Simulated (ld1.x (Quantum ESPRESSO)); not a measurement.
## Logarithmic derivatives: fluorine, PAW

| Property | Result |
| --- | --- |
| Element | F (Z = 9) |
| Generator | ld1.x (Quantum ESPRESSO) 7.5 |
| Type | PAW |
| Functional | PBE |
| Relativity | scalar-relativistic |
| Frozen core | [He] |
| Valence charge | 7 |
| Reference configuration | 2s2 2p5 |
| Partial waves | 2s (bound): rcut 0.50, rcutus 0.65 bohr; 2s channel at -0.15 Ry: rcut 0.50, rcutus 0.65 bohr; 2p (bound): rcut 1.65, rcutus 2.00 bohr; 2p channel at 0.15 Ry: rcut 1.65, rcutus 2.00 bohr; 3d channel at 0.05 Ry: rcut 1.34, rcutus 1.42 bohr; 3d channel at 0.75 Ry: rcut 1.34, rcutus 1.42 bohr |
| Local potential | all-electron potential smoothed inside 1.35 bohr (lloc = -1) |
| Core correction | Bessel-smoothed model core inside 0.35 bohr |
| Augmentation charge | PSQ, inside the norm-conserving radii |

The phase is arctan(r·u′/u) with u = r·R(r), unwrapped; energies in Ry, scanned from -4 to 5 Ry. A pole is an energy at which the radial function vanishes at the test radius. The pseudo phase is shifted by a multiple of π to meet the all-electron one at the reference energy, and phase errors are pseudo minus all-electron; the curves can meet again beyond the range given. Levels narrower than the energy grid can be missing from the lists of poles.

```
channel  radius (bohr)  reference energy (Ry)  poles, all-electron  poles, pseudo  unbroken range about the reference energy with phases within 0.05 rad  phase error 1 Ry above the reference energy (rad)
      s           2.19                  -2.20                -2.02          -2.02                                                        the whole range                                             +0.000
      p           2.19                  -0.82                -0.54    -0.54, 4.72                                                              below 1.7                                             -0.000
      d           2.19                   0.05                 4.72           4.72                                                        the whole range                                             +0.000
```

Phases in the p channel:

```tsv
E (Ry)	all-electron	pseudo
-4.00	1.338	1.337
-3.76	1.330	1.328
-3.52	1.321	1.319
-3.28	1.310	1.309
-3.04	1.298	1.297
-2.80	1.284	1.283
-2.56	1.268	1.266
-2.32	1.246	1.245
-2.08	1.218	1.217
-1.84	1.179	1.178
-1.60	1.117	1.116
-1.36	0.997	0.995
-1.12	0.642	0.640
-0.88	-0.766	-0.766
-0.64	-1.474	-1.474
-0.40	-1.661	-1.661
-0.16	-1.752	-1.753
0.08	-1.817	-1.817
0.32	-1.872	-1.872
0.56	-1.928	-1.928
0.80	-1.990	-1.991
1.04	-2.065	-2.069
1.28	-2.164	-2.173
1.52	-2.301	-2.323
1.76	-2.501	-2.552
2.00	-2.798	-2.905
2.24	-3.193	-3.367
2.48	-3.600	-3.790
2.72	-3.915	-4.082
2.96	-4.129	-4.269
3.20	-4.272	-4.392
3.44	-4.372	-4.479
3.68	-4.445	-4.544
3.92	-4.500	-4.595
4.16	-4.544	-4.636
4.40	-4.580	-4.671
4.64	-4.610	-4.703
4.88	-4.636	-4.731
```

The calculation behind this took 1.6 s (wall time) on one thread (processor not recorded).
